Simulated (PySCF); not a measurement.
Job file and geometry (Å, from GFN2-xTB) of an NMR shielding run on C2H11AsBN, PySCF 2.14.0, density-fitted response routines, GIAO PBE0/pcSseg-1 NMR shielding, non-relativistic, gas phase; density fitting, a coarse starting grid and PySCF grid level 2 are the driver's defaults:

```
$ OMP_NUM_THREADS=1 python probes_run.py task.json out

{"job": {"kind": "nmr", "xc": "PBE0", "basis": "pcSseg-1"}, "charge": 0, "multiplicity": 1}
C      2.192520    -0.734959    -0.118063
N      1.330946    -0.139869     0.876331
B      1.282472     1.181248     1.261147
As    -1.431018    -0.981221    -0.645862
C     -2.490343     0.309076     0.393813
H      2.899824    -1.430114     0.344196
H      2.752140     0.048304    -0.624018
H      1.603674    -1.286989    -0.861561
H      0.782915    -0.838903     1.362734
H      1.963666     1.963504     0.716932
H      0.559346     1.489967     2.131075
H     -0.866782     0.040957    -1.585829
H     -2.523073    -1.268388    -1.640933
H     -3.037831     0.994637    -0.248981
H     -1.824413     0.883036     1.036638
H     -3.201642    -0.221341     1.027163
```

Task: Write the output of this run.

Result: 
```
coarse grid: 55184 points
cycle   1  E = -2397.5340322937  dE = -7.835e-01  |g| = 7.538e-01  |ddm| = 3.271e+00
cycle   2  E = -2397.5305488421  dE =  3.483e-03  |g| = 6.123e-01  |ddm| = 6.836e-01
cycle   3  E = -2397.5782188627  dE = -4.767e-02  |g| = 1.367e-01  |ddm| = 4.697e-01
cycle   4  E = -2397.5821622159  dE = -3.943e-03  |g| = 3.963e-02  |ddm| = 1.304e-01
cycle   5  E = -2397.5824784754  dE = -3.163e-04  |g| = 8.847e-03  |ddm| = 2.632e-02
cycle   6  E = -2397.5824954025  dE = -1.693e-05  |g| = 2.093e-03  |ddm| = 9.218e-03
cycle   7  E = -2397.5824964513  dE = -1.049e-06  |g| = 5.455e-04  |ddm| = 2.062e-03
final grid: 116784 points
cycle   8  E = -2397.5825006898  dE = -2.884e-08  |g| = 6.924e-04  |ddm| = 1.774e-03
cycle   9  E = -2397.5825006329  dE =  5.694e-08  |g| = 9.101e-04  |ddm| = 1.389e-03
cycle  10  E = -2397.5825007819  dE = -1.490e-07  |g| = 9.736e-05  |ddm| = 6.768e-04
cycle  11  E = -2397.5825007840  dE = -2.114e-09  |g| = 1.575e-05  |ddm| = 9.283e-05
cycle  12  E = -2397.5825007840  dE = -4.729e-11  |g| = 1.814e-06  |ddm| = 1.632e-05
converged SCF energy = -2397.5825007840

GIAO shielding tensors (ppm)
atom      isotropic    diamagn.    paramagn.     s11        s22        s33       span
  0 C      147.131     244.201     -97.069    127.799    129.820    183.775     55.976
  1 N      122.626     322.447    -199.822     -3.878    150.443    221.311    225.189
  2 B       64.407     198.553    -134.145     28.750     45.973    118.499     89.749
  3 As    1741.601    2877.870   -1136.269   1595.261   1747.650   1881.892    286.632
  4 C      187.789     249.289     -61.500    175.579    192.245    195.542     19.963
  5 H       28.611      26.966       1.645     24.192     26.336     35.305     11.113
  6 H       28.654      29.459      -0.805     25.812     26.949     33.202      7.390
  7 H       28.307      30.467      -2.160     23.144     30.146     31.629      8.485
  8 H       26.895      34.222      -7.327     24.765     25.761     30.159      5.393
  9 H       27.057      31.885      -4.828     24.467     27.545     29.159      4.692
 10 H       27.056      31.955      -4.898     24.140     27.026     30.002      5.862
 11 H       28.983      32.308      -3.325     23.417     23.865     39.668     16.251
 12 H       28.654      30.208      -1.554     21.332     23.765     40.865     19.533
 13 H       30.075      29.612       0.464     23.581     27.508     39.137     15.556
 14 H       30.870      32.316      -1.445     24.372     29.603     38.636     14.265
 15 H       31.034      29.270       1.763     25.748     27.754     39.599     13.851
```

Relativistic effects, spin–orbit coupling among them, are left out; they matter for As and for the light atoms bonded to it.

Size and cost of the density-fitted run: 164 basis functions, 31 s wall time on 1 thread of an Arm Neoverse V1, shared host; peak memory 0.82 GiB.
